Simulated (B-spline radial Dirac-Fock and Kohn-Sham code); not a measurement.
**Scattering functions of Ds³⁷⁺**

System: the Ds³⁷⁺ ion in the configuration [Xe] 4f14 5d5 (predicted ground configuration).

The computed values come from a radial atomic solver: Dirac-Fock densities. f₀ is the Fourier transform of the spherical electron density, S the Waller-Hartree incoherent function, and s = sin θ/λ. The electron scattering factor follows from the Mott-Bethe formula f_e = 0.023934 Å⁻¹·(Z − f₀)/s².

```csv
s (Å⁻¹),f₀,S,f_e (Å)
0,73.000,0.000,–
0.05,72.880,0.099,355.373
0.1,72.522,0.391,89.700
0.15,71.933,0.868,40.494
0.2,71.123,1.511,23.262
0.25,70.107,2.301,15.277
0.3,68.903,3.214,10.929
0.35,67.532,4.225,8.297
0.4,66.015,5.309,6.580
0.45,64.377,6.445,5.392
0.5,62.641,7.611,4.534
0.6,58.975,9.975,3.392
0.7,55.196,12.315,2.677
0.8,51.458,14.595,2.189
0.9,47.878,16.803,1.836
1,44.531,18.939,1.567
1.1,41.458,20.995,1.356
1.2,38.668,22.961,1.186
1.4,33.873,26.573,0.930
1.6,29.933,29.726,0.749
1.8,26.625,32.480,0.616
2,23.799,34.949,0.516
2.5,18.464,40.399,0.351
3,15.196,45.177,0.252
3.5,13.225,49.316,0.189
4,11.780,52.719,0.147
5,9.224,57.538,0.096
6,7.160,60.745,0.068
```

f₀ starts at the number of electrons, 73, and has fallen to half at s ≈ 1.29 Å⁻¹. The sum of ⟨r²⟩ over the electrons is 6.527 bohr². For an ion f_e diverges as s goes to zero, because of the net charge.
